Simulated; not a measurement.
Ionisation ladder of germanium, from Ge I to Ge XXII. Each ion is in the ground configuration listed by NIST, and IE = E(next ion) - E(this ion). All-electron calculation, Dirac Kohn-Sham, PBE, spin-unpolarised, spherical densities, finite nucleus; open shells fill j = l - 1/2 first; Fermi nuclear charge, rms radius 4.0742 fm. Program: a radial shooting solver on a logarithmic mesh with Libxc functionals.

species,configuration,"IE, Delta-SCF (eV)",-e(HOMO) (eV),HOMO,<r> HOMO (bohr),"IE, NIST (eV)",kind,error (eV)
Ge I,[Ar] 3d10 4s2 4p2,7.532,3.947,4p1/2,2.87,7.899,exp.,-0.367
Ge II,[Ar] 3d10 4s2 4p1,15.605,11.366,4p1/2,2.53,15.935,exp.,-0.330
Ge III,[Ar] 3d10 4s2,34.791,29.246,4s1/2,1.94,34.058,exp.,+0.734
Ge IV,[Ar] 3d10 4s1,46.341,40.450,4s1/2,1.85,45.716,exp.,+0.626
Ge V,[Ar] 3d10,90.719,77.785,3d5/2,0.719,90.50,exp.,+0.219
Ge VI,[Ar] 3d9,118.11,104.04,3d5/2,0.685,115.9,semi-emp.,+2.2
Ge VII,[Ar] 3d8,147.66,132.54,3d5/2,0.657,145,theory,+2.8
Ge VIII,[Ar] 3d7,179.22,163.11,3d5/2,0.632,176,theory,+2.8
Ge IX,[Ar] 3d6,212.68,195.64,3d5/2,0.609,213,theory,+0.2
Ge X,[Ar] 3d5,247.97,230.03,3d5/2,0.589,252,theory,-4.1
Ge XI,[Ar] 3d4,285.97,267.10,3d3/2,0.569,286,theory,0.0
Ge XII,[Ar] 3d3,324.82,305.11,3d3/2,0.553,326,theory,-1.2
Ge XIII,[Ar] 3d2,365.33,344.80,3d3/2,0.537,367,theory,-1.7
Ge XIV,[Ar] 3d1,407.43,386.12,3d3/2,0.523,407,theory,+0.4
Ge XV,[Ar],528.90,508.61,3p3/2,0.552,528,semi-emp.,+1.0
Ge XVI,[Ne] 3s2 3p5,569.99,549.32,3p3/2,0.544,567.3,semi-emp.,+2.7
Ge XVII,[Ne] 3s2 3p4,611.83,590.79,3p3/2,0.536,609,semi-emp.,+2.7
Ge XVIII,[Ne] 3s2 3p3,654.33,632.97,3p3/2,0.529,663,semi-emp.,-8.5
Ge XIX,[Ne] 3s2 3p2,704.60,682.74,3p1/2,0.516,707,semi-emp.,-2.1
Ge XX,[Ne] 3s2 3p1,748.61,726.54,3p1/2,0.509,744,semi-emp.,+4.6
Ge XXI,[Ne] 3s2,838.83,817.57,3s1/2,0.518,837,semi-emp.,+1.7
Ge XXII,[Ne] 3s1,881.54,860.09,3s1/2,0.512,880.44,semi-emp.,+1.1

Reference values: NIST Atomic Spectra Database (exp. = measured, semi-emp. = semi-empirical, theory = theoretical value adopted there). Errors are taken from the NIST values before rounding. The ionisation energy per charge of the ion left behind rises most, in proportion, at Ge V ([Ar] 3d10), from 11.585 to 18.144 eV. Against the entries that are not theoretical the mean signed error is 0.0 % and the largest -4.6 %. Spin polarisation and multiplet splitting are left out, so open shells lie too high by an amount that depends on their filling.

Beside tabulated values, note that spin-unpolarised runs miss the spin-polarisation part of the exchange energy of open shells.

Time and hardware: 23 timed runs behind this took 0.04 to 0.1 s of wall time each (median 0.06 s), on one thread (processor not recorded).
